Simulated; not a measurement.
CH3AlFNS, SMILES `[F][Al]1[NH]C[S]1`. The species carries charge 0 and has multiplicity 1.

```xyz
8

F     1.3682    2.4738   -1.1590
Al    0.7828    1.1484   -0.3944
N    -0.5725    0.0601   -0.6174
C    -0.2911   -0.8011    0.5232
S     1.2402   -0.0956    1.3028
H    -1.3771   -0.1637   -1.1752
H    -1.0809   -0.7878    1.2798
H    -0.0696   -1.8342    0.2402
```

Q: List the harmonic frequencies (cm⁻¹, unscaled) at PBE0-D4/def2-TZVP. (Best estimate.)

A: Computed: 166, 190, 256, 365, 385, 533, 676, 793, 941, 960, 1046, 1169, 1174, 1327, 1505, 3039, 3088, 3674.

Q: Is this a minimum?

A: Yes, all 18 modes are real.

Q: Give the ideal-gas thermochemistry at 298.15 K and 1 bar (rigid rotor, harmonic oscillator; point group Cs, symmetry number 1).

A: Zero-point energy 127.3 kJ/mol; H(298) − E = 144.9 kJ/mol; entropy 321.7 J/(mol·K), of which translation 167.1, rotation 112.4, vibration 42.2; G(298) − E = 49.0 kJ/mol.

Wall-clock times of runs on this molecule (8 atoms): PBE0-D4/def2-TZVP relaxation, 37 s; PBE0-D4/def2-TZVP vibrational analysis, 2.7 min. They ran on 2 threads of Arm Neoverse V2. The hosts were shared with other jobs. The program was a development build.
